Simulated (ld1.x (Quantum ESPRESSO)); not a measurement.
## LDA (PZ) TM dataset for Zr (Z = 40), scalar-relativistic all-electron reference.

```json
{
 "Element": "Zr (Z = 40)",
 "Generator": "ld1.x (Quantum ESPRESSO) 7.5",
 "Type": "norm-conserving Troullier–Martins (Kleinman–Bylander form)",
 "Functional": "LDA (PZ)",
 "Relativity": "scalar-relativistic",
 "Frozen core": "[Ar] 3d10 4s2",
 "Valence charge": "10",
 "Reference configuration": "4p6 4d2 5s1 5p1",
 "Partial waves": "5s (bound): rc 3.00 bohr; 4d (bound): rc 2.00 bohr; 4p (bound): rc 1.85 bohr",
 "Local potential": "the p channel",
 "Core correction": "none"
}
```

Occupied shells without a wave of their own: 5p. They enter only through the test configuration that unscreens the potential.

All-electron outer shells of the reference configuration (LDA (PZ), scalar-relativistic, ld1.x):

```
shell  level (eV)  outermost node (bohr)  outermost maximum (bohr)
   3d     -176.19                      –                      0.35
   4s      -55.75                   0.55                      1.08
   4p      -33.73                   0.56                      1.17
   5s       -5.34                   1.46                      3.08
   4d       -4.80                   0.58                      1.61
   5p       -2.14                   1.69                      4.00
```

Results:

- Cutoffs needed: 35 Ry and 45 Ry (the cutoffs (Ry, on a coarse ladder) from which the occupation-weighted sum of valence levels, in a spherical-Bessel basis at the reference potential, stays within 10 and 1 mRy of its value at 400 Ry)
- Ghost test: ghost state, extra bound levels that the all-electron valence spectrum of the same l lacks: s at -30.7 eV; a true bound ghost makes a file unfit for plane-wave use (spherical-Bessel basis up to 400 Ry, 20 bohr box)
- Largest excitation error: -125 meV (all-electron minus pseudo) for 4p6 4d1 5s0 5p0, out of 7 test configurations

Generation and tests took about 2.6 s on one core of a shared server CPU.
